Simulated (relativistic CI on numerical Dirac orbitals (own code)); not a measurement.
Energy levels of Rn61+

These numbers are calculated, not measured: Dirac-Coulomb-Breit CI, separate exchange-only KLI orbitals for each configuration, a model potential for QED, unscaled Slater integrals (own radial code, finite nucleus).

CI space (outside the closed core [Ne]): 3s²3p⁶3d⁷, 3s²3p⁵3d⁸, 3s²3p⁴3d⁹, 3s3p⁶3d⁸, 3p⁶3d⁹, 3s3p⁵3d⁹, 3s²3p⁶3d⁶4s, 3s²3p⁶3d⁶4p, 3s²3p⁴3d⁸4s, 3s²3p⁶3d⁶4d, 3s²3p⁴3d⁸4p, 3s²3p⁵3d⁷4s, 3s²3p⁶3d⁶4f, 3s²3p⁴3d⁸4d, 3s3p⁵3d⁸4s, 3s²3p⁵3d⁷4p, 3s3p⁵3d⁸4p, 3s²3p⁶3d⁵4s², 3s²3p⁵3d⁷4d, 3s3p⁵3d⁸4d, 3s3p⁶3d⁷4s, 3s²3p⁶3d⁵4s4p, 3s²3p⁵3d⁷4f, 3p⁶3d⁸4s, 3s²3p⁶3d⁶5s, 3s²3p⁶3d⁵4p², 3s3p⁶3d⁷4p, 3p⁶3d⁸4p, 3s²3p⁶3d⁶5p, 3s²3p⁵3d⁶4s², 3s²3p⁶3d⁶5d, 3p⁶3d⁸4d, 3s²3p⁶3d⁶5f, 3s3p⁶3d⁶4s², 3s²3p⁵3d⁷5s, 3s²3p⁶3d⁶6s. Levels of other configurations are missing.

```tsv
No.	Configuration	Term	J	E (Ry)	%	Next component (%)	jj configuration (%)
41	3s²3p⁵3d⁸	²D°	3/2	56.370	54	15 ⁴P°	3p3/2^3 3d3/2^3 3d5/2^5 (97)
42	3s²3p⁵3d⁸	²F°	5/2	56.656	75	17 ²D°	3p3/2^3 3d3/2^3 3d5/2^5 (100)
43	3s²3p⁵3d⁸	²P°	1/2	56.704	62	29 ⁴D°	3p3/2^3 3d3/2^3 3d5/2^5 (98)
44	3s²3p⁵3d⁸	⁴D°	3/2	63.937	29	26 ⁴F°	3p3/2^3 3d3/2^2 3d5/2^6 (99)
45	3s²3p⁵3d⁸	²G°	7/2	64.689	37	29 ⁴G°	3p3/2^3 3d3/2^2 3d5/2^6 (98)
46	3s²3p⁵3d⁸	⁴D°	1/2	64.719	61	36 ²P°	3p3/2^3 3d3/2^2 3d5/2^6 (99)
47	3s²3p⁵3d⁸	²D°	5/2	64.787	32	24 ²F°	3p3/2^3 3d3/2^2 3d5/2^6 (97)
48	3s²3p⁵3d⁸	²P°	3/2	67.043	49	19 ⁴D°	3p3/2^3 3d3/2^2 3d5/2^6 (98)
49	3s²3p⁴3d⁹	²F	7/2	85.221	49	40 ⁴D	3p3/2^2 3d5/2^5 (99)
50	3s²3p⁴3d⁹	⁴F	9/2	85.441	69	31 ²G	3p3/2^2 3d5/2^5 (100)
51	3s²3p⁴3d⁹	²P	1/2	86.272	72	16 ²S	3p3/2^2 3d5/2^5 (99)
52	3s²3p⁴3d⁹	²D	5/2	88.026	69	23 ⁴D	3p3/2^2 3d5/2^5 (100)
53	3s²3p⁴3d⁹	²P	3/2	88.641	47	32 ²D	3p3/2^2 3d5/2^5 (98)
54	3s²3p⁴3d⁹	²D	5/2	88.960	49	29 ⁴P	3p3/2^2 3d5/2^5 (96)
55	3s²3p⁵3d⁸	⁴D°	7/2	92.799	45	25 ²F°	3p1/2 3p3/2^4 3d5/2^4 (99)
56	3s²3p⁵3d⁸	²G°	9/2	93.692	49	22 ⁴G°	3p1/2 3p3/2^4 3d5/2^4 (99)
57	3s²3p⁵3d⁸	²P°	3/2	93.874	31	30 ²D°	3p1/2 3p3/2^4 3d5/2^4 (100)
58	3s²3p⁵3d⁸	²F°	5/2	94.352	40	34 ²D°	3p1/2 3p3/2^4 3d5/2^4 (99)
59	3s²3p⁵3d⁸	²P°	1/2	96.132	67	24 ⁴D°	3p1/2 3p3/2^4 3d5/2^4 (99)
60	3s²3p⁴3d⁹	⁴P	3/2	96.977	29	24 ²D	3p3/2^2 3d3/2^3 3d5/2^6 (99)
61	3s²3p⁴3d⁹	²F	7/2	97.629	35	31 ²G	3p3/2^2 3d3/2^3 3d5/2^6 (99)
62	3s²3p⁴3d⁹	⁴P	1/2	97.795	58	17 ²P	3p3/2^2 3d3/2^3 3d5/2^6 (99)
63	3s²3p⁴3d⁹	²F	5/2	97.917	37	26 ⁴D	3p3/2^2 3d3/2^3 3d5/2^6 (96)
64	3s²3p⁴3d⁹	²D	3/2	99.694	71	15 ⁴D	3p3/2^2 3d3/2^3 3d5/2^6 (99)
65	3s²3p⁵3d⁸	⁴G°	7/2	101.751	45	24 ²G°	3p1/2 3p3/2^4 3d3/2^3 3d5/2^5 (100)
66	3s²3p⁵3d⁸	⁴F°	5/2	101.794	26	23 ²D°	3p1/2 3p3/2^4 3d3/2^3 3d5/2^5 (100)
67	3s²3p⁵3d⁸	⁴D°	3/2	102.291	39	24 ²D°	3p1/2 3p3/2^4 3d3/2^3 3d5/2^5 (100)
68	3s²3p⁵3d⁸	⁴P°	1/2	102.552	50	28 ⁴D°	3p1/2 3p3/2^4 3d3/2^3 3d5/2^5 (100)
69	3s²3p⁵3d⁸	²H°	9/2	102.936	63	29 ²G°	3p1/2 3p3/2^4 3d3/2^3 3d5/2^5 (99)
70	3s²3p⁵3d⁸	²D°	5/2	104.926	31	26 ⁴D°	3p1/2 3p3/2^4 3d3/2^3 3d5/2^5 (99)
71	3s²3p⁵3d⁸	²F°	7/2	105.432	54	32 ²G°	3p1/2 3p3/2^4 3d3/2^3 3d5/2^5 (99)
72	3s²3p⁵3d⁸	²P°	3/2	105.848	38	22 ⁴D°	3p1/2 3p3/2^4 3d3/2^3 3d5/2^5 (99)
73	3s²3p⁵3d⁸	⁴G°	5/2	111.095	44	40 ²F°	3p1/2 3p3/2^4 3d3/2^2 3d5/2^6 (99)
74	3s3p⁶3d⁸	⁴F	9/2	113.757	86	14 ²G	3s 3d5/2^4 (99)
75	3s²3p⁵3d⁸	²D°	3/2	114.755	46	27 ⁴F°	3p1/2 3p3/2^4 3d3/2^2 3d5/2^6 (99)
76	3s²3p⁵3d⁸	²P°	1/2	114.869	60	29 ⁴D°	3p1/2 3p3/2^4 3d3/2^2 3d5/2^6 (99)
77	3s3p⁶3d⁸	⁴P	5/2	115.033	47	45 ²D	3s 3d5/2^4 (99)
78	3s3p⁶3d⁸	²F	7/2	115.365	52	29 ⁴F	3s 3d5/2^4 (97)
79	3s3p⁶3d⁸	²D	3/2	115.841	52	27 ²P	3s 3d5/2^4 (97)
80	3s3p⁶3d⁸	²S	1/2	117.273	52	37 ⁴P	3s 3d5/2^4 (98)
81	3s3p⁶3d⁸	⁴F	7/2	124.309	70	23 ²F	3s 3d3/2^3 3d5/2^5 (97)
82	3s3p⁶3d⁸	⁴F	5/2	124.418	69	18 ⁴P	3s 3d3/2^3 3d5/2^5 (99)
83	3s3p⁶3d⁸	⁴P	3/2	125.121	81	12 ⁴F	3s 3d3/2^3 3d5/2^5 (100)
84	3s3p⁶3d⁸	²G	9/2	125.589	83	14 ⁴F	3s 3d3/2^3 3d5/2^5 (96)
85	3s3p⁶3d⁸	²F	5/2	125.623	44	30 ⁴P	3s 3d3/2^3 3d5/2^5 (96)
```

Energies count from the lowest computed level; ° marks odd parity. Filled j subshells are mostly left out of the jj labels.

The mean weight of the leading LS term, summed over parents, in these 45 levels is 52 %, and that of the leading jj configuration (from the same eigenvectors) 99 %, so jj coupling describes them better and the LS labels are nominal.

At this charge energies of transitions that change n are usually good to better than 1 %, and those within a shell (Δn = 0) to a few per cent.

LS names give the leading component of a level, which can be under half, so a name can repeat, a term be missing and a line seem to break the LS rules.

The calculation behind this took 19 s of wall time on one thread (processor not recorded).
